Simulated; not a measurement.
C₈H₁₇CuOS⁺, that is Cu(THT)(OtBu) with one electron fewer. Total charge 1; doublet. Geometry PBE-D4/def2-SVP; atoms count from 1.

```xyz
28

Cu    0.0083    0.8384    0.6770
S    -1.1249   -0.0631    2.3413
C    -1.1386   -1.9032    1.9681
C    -2.6150   -2.2589    1.7689
C    -3.2911   -1.0722    1.0716
C    -2.9183    0.1729    1.8723
H    -0.6630   -2.4086    2.8298
H    -0.5270   -2.0767    1.0629
H    -2.7013   -3.1963    1.1829
H    -3.0939   -2.4426    2.7533
H    -2.9296   -0.9760    0.0251
H    -4.3938   -1.1854    1.0314
H    -3.0233    1.1311    1.3300
H    -3.4667    0.2427    2.8326
O     0.7615    1.5535   -0.8057
C     1.9390    1.1413   -1.4389
C     2.4654   -0.1812   -0.8739
C     1.6480    1.0687   -2.9561
C     2.9470    2.3118   -1.1684
H     3.4129   -0.4876   -1.3595
H     2.6619   -0.0904    0.2156
H     1.7253   -0.9910   -1.0451
H     0.9021    0.2752   -3.1583
H     2.5829    0.8285   -3.4991
H     1.2522    2.0328   -3.3266
H     3.1396    2.4062   -0.0827
H     2.5479    3.2663   -1.5575
H     3.8926    2.0637   -1.6909
```

Single mean-field runs in def2-TZVP are fitted with def2-universal-jkfit.

Question: Estimate the Mulliken populations from the PBE0/def2-TZVP orbitals of the program.

Answer: 
| atom | charge (e) | spin (α − β) | d electrons |
| --- | --- | --- | --- |
| Cu1 | 0.21 | 0.15 | 9.74 |
| S2 | 0.10 | 0.01 | – |
| C3 | -0.21 | 0.00 | – |
| C4 | -0.23 | 0.00 | – |
| C5 | -0.23 | 0.00 | – |
| C6 | -0.20 | 0.00 | – |
| H7 | 0.19 | 0.00 | – |
| H8 | 0.16 | 0.00 | – |
| H9 | 0.16 | 0.00 | – |
| H10 | 0.15 | 0.00 | – |
| H11 | 0.13 | 0.00 | – |
| H12 | 0.17 | 0.00 | – |
| H13 | 0.18 | 0.00 | – |
| H14 | 0.18 | 0.00 | – |
| O15 | -0.21 | 0.69 | – |
| C16 | 0.16 | -0.02 | – |
| C17 | -0.38 | 0.00 | – |
| C18 | -0.34 | 0.05 | – |
| C19 | -0.35 | 0.10 | – |
| H20 | 0.16 | 0.00 | – |
| H21 | 0.14 | 0.00 | – |
| H22 | 0.14 | 0.00 | – |
| H23 | 0.14 | 0.00 | – |
| H24 | 0.15 | 0.01 | – |
| H25 | 0.16 | 0.00 | – |
| H26 | 0.15 | 0.00 | – |
| H27 | 0.17 | 0.00 | – |
| H28 | 0.16 | 0.02 | – |
Mulliken values depend strongly on the basis.

Question: Where does the spin sit?

Answer: Summed by element: Cu 0.15, S 0.01, C 0.13, H 0.02, O 0.69, of 1 unpaired in all. Largest on single atoms: O15 0.69, Cu1 0.15, C19 0.10.

Question: And the Mayer bond orders between heavy atoms (over 0.3)?

Answer: Cu1–S2 0.86 (2.21 Å); Cu1–O15 0.84 (1.81 Å); S2–C3 0.89 (1.88 Å); S2–C6 0.88 (1.87 Å); C3–C4 1.01 (1.53 Å); C4–C5 0.98 (1.53 Å); C5–C6 0.99 (1.53 Å); O15–C16 0.91 (1.40 Å); C16–C17 0.98 (1.53 Å); C16–C18 0.97 (1.55 Å); C16–C19 0.93 (1.57 Å).
